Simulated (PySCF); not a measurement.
PySCF input file for Ga2(mu-OMe)2(Cl)4 (C₂H₆Cl₄Ga₂O₂), SMILES C[O][Ga]([Cl])[Cl].C[O][Ga]([Cl])[Cl] (of the two monomers; the molecule is their bridged dimer), neutral, multiplicity 1, r2SCAN-D4/def2-SVP. Coordinates come from a r2SCAN-D4/def2-SVP optimisation. The isomer is the one that the SMILES or the coordinates give; other isomers of the formula were not compared. Other conformers were not sampled.

```python
import numpy as np
from pyscf import gto, scf, dft, df
from pyscf.hessian import thermo

mol = gto.M(
    atom='''
    Ga   -0.00000000    0.00000000    1.45789099
    Ga    0.00000000   -0.00000000   -1.45789099
    O    -1.12282910    0.52787846    0.00000000
    C    -2.07666991    1.59797350   -0.00000000
    H    -1.92580928    2.22180168    0.89373344
    H    -3.09516470    1.18195655   -0.00000000
    H    -1.92580928    2.22180168   -0.89373344
    Cl    0.61998561    1.74901601    2.52675049
    Cl   -0.61998561   -1.74901602    2.52675048
    O     1.12282910   -0.52787846   -0.00000000
    C     2.07666991   -1.59797350    0.00000000
    H     1.92580928   -2.22180168   -0.89373344
    H     1.92580928   -2.22180168    0.89373344
    H     3.09516470   -1.18195655    0.00000000
    Cl    0.61998561    1.74901602   -2.52675048
    Cl   -0.61998561   -1.74901601   -2.52675049
    ''',
    basis='def2-SVP',
    charge=0,
    spin=0,
    max_memory=1600,
    verbose=3,
)
mf = dft.RKS(mol, xc='r2scan').density_fit(auxbasis='def2-universal-jkfit')
mf.disp = 'd4'
mf.grids.level = 4
mf.conv_tol = 1e-11
mf.max_cycle = 100
mf.kernel()

# [left out here: the lines that compute and print the analytic Hessian (its translational invariance restored by hand, since the grid's response is missing), thermochemistry and intensities]
```

It prints:

```
converged SCF energy = -5919.64854094582

WARN: MGGA Hessian is sensitive to dft grids. grids.level 4 may not be dense enough.


WARN: DFTD4 does not support analytical Hessian, using finite difference.


WARN: Mole.unit (angstrom) is changed to Bohr

Mode                                 0                   1                   2
Irrep
Freq [cm^-1]                       30.8873             53.4659             73.3091
Reduced mass [au]                  15.6102             10.5818              4.0517
Force const [Dyne/A]                0.0088              0.0178              0.0128
Char temp [K]                      44.4399             76.9256            105.4755
Normal mode                   x     y     z       x     y     z       x     y     z
       0  Ga                 0.00  0.01 -0.00   -0.00  0.00  0.00    0.00  0.00  0.00
       1  Ga                 0.00  0.01  0.00   -0.00 -0.00  0.00   -0.00 -0.00 -0.00
       2   O                 0.02  0.04 -0.00   -0.00 -0.00  0.00   -0.00 -0.02  0.00
       3   C                 0.03  0.05 -0.00    0.00  0.00  0.01   -0.09 -0.10 -0.00
       4   H                 0.04  0.05  0.00    0.07  0.06 -0.04   -0.15 -0.09 -0.00
       5   H                 0.03  0.07  0.00   -0.00  0.00  0.12   -0.06 -0.19 -0.00
       6   H                 0.04  0.05 -0.00   -0.07 -0.06 -0.04   -0.15 -0.09  0.00
       7  Cl                -0.01 -0.03  0.07    0.08 -0.02 -0.01    0.05 -0.02  0.00
       8  Cl                -0.01 -0.03 -0.07   -0.08  0.02 -0.01   -0.05  0.02  0.00
       9   O                 0.02  0.04 -0.00   -0.00 -0.00  0.00    0.00  0.02 -0.00
      10   C                 0.03  0.05 -0.00    0.00  0.00  0.01    0.09  0.10  0.00
      11   H                 0.04  0.05  0.00    0.07  0.06 -0.04    0.15  0.09  0.00
      12   H                 0.04  0.05 -0.00   -0.07 -0.06 -0.04    0.15  0.09 -0.00
      13   H                 0.03  0.07  0.00    0.00  0.00  0.12    0.06  0.19  0.00
      14  Cl                -0.01 -0.03 -0.07   -0.08  0.02 -0.01    0.05 -0.02 -0.00
      15  Cl                -0.01 -0.03  0.07    0.08 -0.02 -0.01   -0.05  0.02 -0.00
Mode                                 3                   4                   5
Irrep
Freq [cm^-1]                       75.4083             76.2728             78.7050
Reduced mass [au]                   1.0941              3.2992              1.1019
Force const [Dyne/A]                0.0037              0.0113              0.0040
Char temp [K]                     108.4958            109.7396            113.2389
Normal mode                   x     y     z       x     y     z       x     y     z
       0  Ga                 0.01  0.01 -0.00    0.02  0.02 -0.00   -0.00 -0.00 -0.00
       1  Ga                -0.01 -0.01  0.00    0.02  0.02 -0.00   -0.00 -0.00 -0.00
       2   O                -0.00 -0.00  0.01    0.02  0.01  0.00   -0.00 -0.00 -0.00
       3   C                 0.00  0.00 -0.01   -0.10 -0.11 -0.00    0.00  0.00 -0.02
       4   H                -0.26 -0.22  0.18   -0.17 -0.09  0.00   -0.25 -0.22  0.18
       5   H                 0.00  0.00 -0.40   -0.05 -0.22 -0.00    0.00  0.00 -0.40
       6   H                 0.26  0.22  0.18   -0.17 -0.09 -0.00    0.25  0.22  0.18
       7  Cl                 0.00  0.01  0.01   -0.00  0.01  0.03    0.02 -0.01  0.01
       8  Cl                 0.00  0.01 -0.01   -0.00  0.01 -0.03   -0.02  0.01  0.01
       9   O                -0.00 -0.00 -0.01    0.02  0.01 -0.00   -0.00 -0.00 -0.00
      10   C                 0.00  0.00  0.01   -0.10 -0.11  0.00    0.00  0.00 -0.02
      11   H                 0.26  0.22 -0.18   -0.17 -0.09  0.00   -0.25 -0.22  0.18
      12   H                -0.26 -0.22 -0.18   -0.17 -0.09 -0.00    0.25  0.22  0.18
      13   H                 0.00  0.00  0.40   -0.05 -0.22  0.00    0.00  0.00 -0.40
      14  Cl                -0.00 -0.01  0.01   -0.00  0.01 -0.03   -0.02  0.01  0.01
      15  Cl                -0.00 -0.01 -0.01   -0.00  0.01  0.03    0.02 -0.01  0.01
Mode                                 6                   7                   8
Irrep
Freq [cm^-1]                       95.3656            101.6555            114.7029
Reduced mass [au]                  34.6611              9.8061             19.6185
Force const [Dyne/A]                0.1857              0.0597              0.1521
Char temp [K]                     137.2099            146.2596            165.0319
Normal mode                   x     y     z       x     y     z       x     y     z
       0  Ga                 0.00  0.00 -0.01    0.02  0.05  0.00   -0.04  0.02 -0.00
       1  Ga                -0.00 -0.00  0.01   -0.02 -0.05 -0.00   -0.04  0.02 -0.00
       2   O                -0.02 -0.01 -0.00    0.00  0.00 -0.00   -0.05  0.02 -0.00
       3   C                -0.00  0.00 -0.00   -0.00 -0.00 -0.04   -0.05  0.02 -0.00
       4   H                 0.00 -0.00 -0.00    0.05  0.08 -0.10   -0.06  0.02 -0.00
[...]
Mode                                33                  34                  35
Irrep
Freq [cm^-1]                     1472.3563           1473.3546           1473.7181
Reduced mass [au]                   1.0366              1.0414              1.0425
Force const [Dyne/A]                1.3240              1.3319              1.3341
Char temp [K]                    2118.3929           2119.8292           2120.3523
Normal mode                   x     y     z       x     y     z       x     y     z
       0  Ga                 0.00 -0.00  0.00    0.00  0.00  0.00    0.00  0.00  0.00
       1  Ga                -0.00  0.00  0.00    0.00  0.00 -0.00    0.00 -0.00 -0.00
       2   O                 0.00  0.00 -0.01    0.00  0.01  0.00    0.00  0.01  0.00
       3   C                 0.00  0.00 -0.03    0.02  0.03  0.00    0.02  0.03  0.00
       4   H                -0.35  0.01  0.04   -0.11 -0.36  0.28   -0.09 -0.36  0.28
       5   H                -0.00  0.00  0.48   -0.06  0.20 -0.00   -0.06  0.18 -0.00
       6   H                 0.35 -0.01  0.04   -0.11 -0.36 -0.28   -0.09 -0.36 -0.28
       7  Cl                -0.00  0.00 -0.00    0.00  0.00 -0.00    0.00  0.00 -0.00
       8  Cl                 0.00 -0.00 -0.00    0.00  0.00  0.00   -0.00 -0.00 -0.00
       9   O                 0.00  0.00 -0.01    0.00  0.01  0.00   -0.00 -0.01 -0.00
      10   C                 0.00  0.00 -0.03    0.02  0.03  0.00   -0.02 -0.03 -0.00
      11   H                -0.35  0.01  0.04   -0.11 -0.36  0.28    0.09  0.36 -0.28
      12   H                 0.35 -0.01  0.04   -0.11 -0.36 -0.28    0.09  0.36  0.28
      13   H                -0.00  0.00  0.48   -0.06  0.20 -0.00    0.06 -0.18  0.00
      14  Cl                 0.00 -0.00 -0.00    0.00  0.00  0.00    0.00  0.00  0.00
      15  Cl                -0.00  0.00 -0.00    0.00  0.00 -0.00   -0.00 -0.00  0.00
Mode                                36                  37                  38
Irrep
Freq [cm^-1]                     3036.0771           3036.8796           3150.8064
Reduced mass [au]                   1.0295              1.0297              1.1086
Force const [Dyne/A]                5.5910              5.5951              6.4842
Char temp [K]                    4368.2390           4369.3936           4533.3089
Normal mode                   x     y     z       x     y     z       x     y     z
       0  Ga                 0.00 -0.00  0.00    0.00 -0.00 -0.00    0.00 -0.00  0.00
       1  Ga                 0.00 -0.00 -0.00    0.00 -0.00  0.00   -0.00  0.00  0.00
       2   O                -0.00  0.00  0.00    0.00 -0.00 -0.00   -0.00 -0.00  0.00
       3   C                -0.02  0.02  0.00    0.02 -0.02  0.00    0.00  0.00 -0.06
       4   H                -0.06 -0.22 -0.33    0.06  0.22  0.33    0.07  0.27  0.38
       5   H                 0.37  0.16  0.00   -0.37 -0.16 -0.00   -0.00 -0.00 -0.01
       6   H                -0.06 -0.22  0.33    0.06  0.22 -0.33   -0.07 -0.27  0.38
       7  Cl                -0.00 -0.00  0.00    0.00  0.00  0.00   -0.00  0.00 -0.00
       8  Cl                -0.00 -0.00 -0.00   -0.00 -0.00  0.00   -0.00  0.00  0.00
       9   O                -0.00  0.00  0.00   -0.00  0.00 -0.00    0.00  0.00 -0.00
      10   C                -0.02  0.02 -0.00   -0.02  0.02 -0.00   -0.00 -0.00  0.06
      11   H                -0.06 -0.22 -0.33   -0.06 -0.22 -0.33   -0.07 -0.27 -0.38
      12   H                -0.06 -0.22  0.33   -0.06 -0.22  0.33    0.07  0.27 -0.38
      13   H                 0.37  0.16 -0.00    0.37  0.16 -0.00    0.00  0.00  0.01
      14  Cl                -0.00 -0.00 -0.00    0.00  0.00 -0.00    0.00 -0.00 -0.00
      15  Cl                -0.00 -0.00  0.00   -0.00 -0.00 -0.00    0.00 -0.00  0.00
Mode                                39                  40                  41
Irrep
Freq [cm^-1]                     3150.8897           3153.1221           3153.1418
Reduced mass [au]                   1.1086              1.1102              1.1102
Force const [Dyne/A]                6.4849              6.5033              6.5032
Char temp [K]                    4533.4288           4536.6407           4536.6691
Normal mode                   x     y     z       x     y     z       x     y     z
       0  Ga                 0.00 -0.00 -0.00    0.00  0.00  0.00    0.00  0.00 -0.00
       1  Ga                -0.00  0.00 -0.00   -0.00  0.00 -0.00    0.00  0.00  0.00
       2   O                -0.00 -0.00  0.00    0.00  0.00  0.00   -0.00 -0.00 -0.00
       3   C                 0.00  0.00 -0.06   -0.05 -0.04 -0.00    0.05  0.04  0.00
       4   H                 0.07  0.27  0.38    0.03  0.15  0.23   -0.03 -0.15 -0.23
       5   H                -0.00 -0.00 -0.01    0.50  0.22 -0.00   -0.50 -0.22  0.00
       6   H                -0.07 -0.27  0.38    0.03  0.15 -0.23   -0.03 -0.15  0.23
       7  Cl                -0.00  0.00  0.00   -0.00  0.00 -0.00   -0.00 -0.00 -0.00
       8  Cl                 0.00 -0.00  0.00    0.00 -0.00 -0.00   -0.00 -0.00  0.00
       9   O                -0.00 -0.00  0.00   -0.00 -0.00 -0.00   -0.00 -0.00 -0.00
      10   C                 0.00  0.00 -0.06    0.05  0.04  0.00    0.05  0.04  0.00
      11   H                 0.07  0.27  0.38   -0.03 -0.15 -0.23   -0.03 -0.15 -0.23
      12   H                -0.07 -0.27  0.38   -0.03 -0.15  0.23   -0.03 -0.15  0.23
      13   H                -0.00 -0.00 -0.01   -0.50 -0.22  0.00   -0.50 -0.22  0.00
      14  Cl                 0.00 -0.00  0.00   -0.00  0.00  0.00   -0.00 -0.00  0.00
      15  Cl                -0.00  0.00  0.00    0.00 -0.00  0.00   -0.00 -0.00 -0.00
temperature 298.1500 [K]
pressure 101325.00 [Pa]
Rotational constants [GHz] 0.66544 0.35230 0.29132
Symmetry number 2
Zero-point energy (ZPE) 0.09143 [Eh]   240045.556 [J/mol]
                           tot       elec      trans        rot        vib
Entropy [J/mol/K]       561.161      0.000    181.564    131.557    248.040
Cv [J/mol/K]            205.734      0.000     12.472     12.472    180.791
Cp [J/mol/K]            214.048      0.000     20.786     12.472    180.791
Internal energy [J/mol]                      3718.434   3718.434 274925.358
Internal energy [Eh]   -5919.54099  -5919.64854
Enthalpy [J/mol]                             6197.391   3718.434 274925.358
Enthalpy [Eh]          -5919.54005
Gibbs free energy [J/mol]                  -47935.796 -35505.184 200972.121
Gibbs free energy [Eh] -5919.60378
mode   freq/cm-1   IR/(km/mol)
   1       30.89         2.011
   2       53.47         0.058
   3       73.31         0.000
   4       75.41         0.000
   5       76.27         2.733
   6       78.70         0.215
   7       95.37         0.000
   8      101.66         0.000
   9      114.70        18.403
  10      119.59         0.000
  11      122.00        19.799
  12      179.04         0.000
  13      206.39         0.000
  14      212.07         0.000
  15      239.34         0.000
  16      269.86        32.293
  17      391.43        45.898
  18      393.52         0.000
  19      417.00        63.059
  20      453.77         0.000
  21      463.71       153.325
  22      465.25         0.000
  23      517.68         0.000
  24      575.58       294.919
  25     1062.82       453.705
  26     1107.61         0.000
  27     1171.21         3.362
  28     1171.99         0.000
  29     1199.76         0.000
  30     1199.99         1.524
  31     1459.11         0.435
  32     1461.49         0.000
  33     1472.16         0.000
  34     1472.36        10.737
  35     1473.35         9.802
  36     1473.72         0.000
  37     3036.08        88.387
  38     3036.88         0.000
  39     3150.81         0.000
  40     3150.89         5.811
  41     3153.12         0.000
  42     3153.14        15.491
max |gradient| / (hartree/bohr): 0.00029816334860464135
APT charges: [ 1.7558  1.7558 -1.1384  0.4502  0.0121 -0.0173  0.0121 -0.5437 -0.5437
 -1.1384  0.4502  0.0121  0.0121 -0.0173 -0.5437 -0.5437]
```

The run converged.
